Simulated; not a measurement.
Program: an electronic-structure code.

input.yaml

```yaml
crystal:
  periodic: [false, false, false]
  atoms:
    - { symbol: Al, position_ang: [0.014782, -0.307216, 0.226601] }
    - { symbol: Cl, position_ang: [-0.562258, -1.350662, 1.976589] }
    - { symbol: H, position_ang: [1.505537, -0.349284, -0.290035] }
    - { symbol: "N", position_ang: [-1.315972, 0.341423, -0.77029] }
    - { symbol: H, position_ang: [-2.2955, 0.209403, -0.556073] }
    - { symbol: H, position_ang: [-1.200481, 0.659051, -1.72337] }
    - { symbol: Si, position_ang: [-0.513424, 2.702533, 1.051957] }
    - { symbol: H, position_ang: [-1.914039, 2.354733, 1.38256] }
    - { symbol: H, position_ang: [-0.003775, 3.713662, 2.023638] }
    - { symbol: H, position_ang: [-0.330341, 3.207358, -0.329301] }
    - { symbol: H, position_ang: [0.374173, 1.500801, 1.263623] }
basis:
  gaussian: { orbitals: "6-31G*" }
hamiltonian:
  xc: pbe0
  dispersion: d4
neb:
  order_check: false
  images: 0
  f_tol: 0.05
  max_iterations: 6
  final_atoms:
    - { symbol: Al, position_ang: [-0.13673358, 0.6020029, -0.34771081] }
    - { symbol: Cl, position_ang: [0.0512109, -0.5079539, 2.36609124] }
    - { symbol: H, position_ang: [1.2586161, -0.08363186, -0.68598294] }
    - { symbol: "N", position_ang: [-1.6058421, -0.09777883, -1.07324347] }
    - { symbol: H, position_ang: [-1.63732779, -0.97482385, -1.57475214] }
    - { symbol: H, position_ang: [-2.53508716, 0.28760057, -0.97575266] }
    - { symbol: Si, position_ang: [-0.38422334, 2.81290324, 0.69957359] }
    - { symbol: H, position_ang: [-1.78583883, 3.33469386, 0.66775384] }
    - { symbol: H, position_ang: [-0.01694803, 2.77172323, 2.16034195] }
    - { symbol: H, position_ang: [0.48500919, 3.87593439, 0.1095537] }
    - { symbol: H, position_ang: [0.06586665, 0.66113225, 2.9100267] }
  initial_path:
    images:
      - { positions_ang: [[0.014782, -0.307216, 0.226601], [-0.562258, -1.350662, 1.976589], [1.505537, -0.349284, -0.290035], [-1.315972, 0.341423, -0.77029], [-2.2955, 0.209403, -0.556073], [-1.200481, 0.659051, -1.72337], [-0.513424, 2.702533, 1.051957], [-1.914039, 2.354733, 1.38256], [-0.003775, 3.713662, 2.023638], [-0.330341, 3.207358, -0.329301], [0.374173, 1.500801, 1.263623]] }
      - { positions_ang: [[0.01348643, -0.20085759, 0.14487436], [-0.3783373, -0.91403084, 2.17132453], [1.45978656, -0.22066071, -0.45569216], [-1.42523158, 0.23447925, -0.84431194], [-2.29965462, -0.12773039, -0.67605662], [-1.43135107, 0.72203447, -1.68434473], [-0.45566216, 2.62069015, 0.98620443], [-1.84180994, 2.53504134, 1.10271288], [-0.04852811, 3.30639433, 2.11583747], [-0.01387733, 3.2541659, -0.15011209], [0.17988111, 1.4722761, 1.54546287]] }
      - { positions_ang: [[0.01219087, -0.09449918, 0.06314773], [-0.19441661, -0.47739969, 2.36606005], [1.41403613, -0.09203742, -0.62134932], [-1.53449117, 0.1275355, -0.91833388], [-2.30380923, -0.46486378, -0.79604025], [-1.66222114, 0.78501794, -1.64531946], [-0.39790032, 2.53884729, 0.92045185], [-1.76958087, 2.71534968, 0.82286576], [-0.09328121, 2.89912665, 2.20803694], [0.30258633, 3.30097381, 0.02907683], [-0.01441078, 1.4437512, 1.82730274]] }
      - { positions_ang: [[0.0108953, 0.01185923, -0.01857891], [-0.01049591, -0.04076853, 2.56079558], [1.36828569, 0.03658587, -0.78700648], [-1.64375075, 0.02059175, -0.99235582], [-2.30796385, -0.80199717, -0.91602387], [-1.8930912, 0.84800141, -1.60629419], [-0.34013848, 2.45700444, 0.85469928], [-1.69735181, 2.89565801, 0.54301865], [-0.13803432, 2.49185898, 2.3002364], [0.61905, 3.34778171, 0.20826574], [-0.20870267, 1.4152263, 2.10914261]] }
      - { positions_ang: [[-0.03831433, 0.20857379, -0.12828954], [0.01007303, -0.19649699, 2.49589413], [1.33172916, -0.00348671, -0.75333197], [-1.63111454, -0.01886511, -1.01931837], [-2.0844185, -0.85960606, -1.13559996], [-2.10708985, 0.66120113, -1.39611368], [-0.35483343, 2.57563737, 0.80299072], [-1.72684748, 3.0420033, 0.58459704], [-0.09767223, 2.58514706, 2.25360492], [0.57436973, 3.5238326, 0.17536173], [-0.11717956, 1.16386161, 2.37610397]] }
      - { positions_ang: [[-0.08752395, 0.40528835, -0.23800017], [0.03064197, -0.35222545, 2.43099269], [1.29517263, -0.04355928, -0.71965745], [-1.61847832, -0.05832197, -1.04628092], [-1.86087314, -0.91721496, -1.35517605], [-2.32108851, 0.47440085, -1.18593317], [-0.36952839, 2.69427031, 0.75128215], [-1.75634316, 3.18834858, 0.62617544], [-0.05731013, 2.67843514, 2.20697344], [0.52968946, 3.6998835, 0.14245771], [-0.02565646, 0.91249693, 2.64306534]] }
      - { positions_ang: [[-0.13673358, 0.6020029, -0.34771081], [0.0512109, -0.5079539, 2.36609124], [1.2586161, -0.08363186, -0.68598294], [-1.6058421, -0.09777883, -1.07324347], [-1.63732779, -0.97482385, -1.57475214], [-2.53508716, 0.28760057, -0.97575266], [-0.38422334, 2.81290324, 0.69957359], [-1.78583883, 3.33469386, 0.66775384], [-0.01694803, 2.77172323, 2.16034195], [0.48500919, 3.87593439, 0.1095537], [0.06586665, 0.66113225, 2.9100267]] }
```

Command:

```bash
$ dft run input.yaml --threads 2 --pin off --max-ram 3072MiB --backend cpu --events-out ev --progress --plain --runs-dir out
```

**Question.** Does this input run?

**Answer.** The program refused the input.

```
Error: 2 input errors — fix all and re-run
  1. invalid value for `neb.images`: must be ≥ 1; got 0
  2. invalid value for `neb.initial_path`: its number of entries is 7 where neb.images is 0 — a listed band holds both endpoints and every movable image in path order, neb.images + 2 = 2 entries, and is never re-spaced: set neb.images to 5, or list 2 entries
```

The PBE0-D4/6-31G* path search behind this (11 atoms in its input) lasted 0.04 s of wall time on 2 threads of Arm Neoverse N1. The host was shared, and the program was a development build.
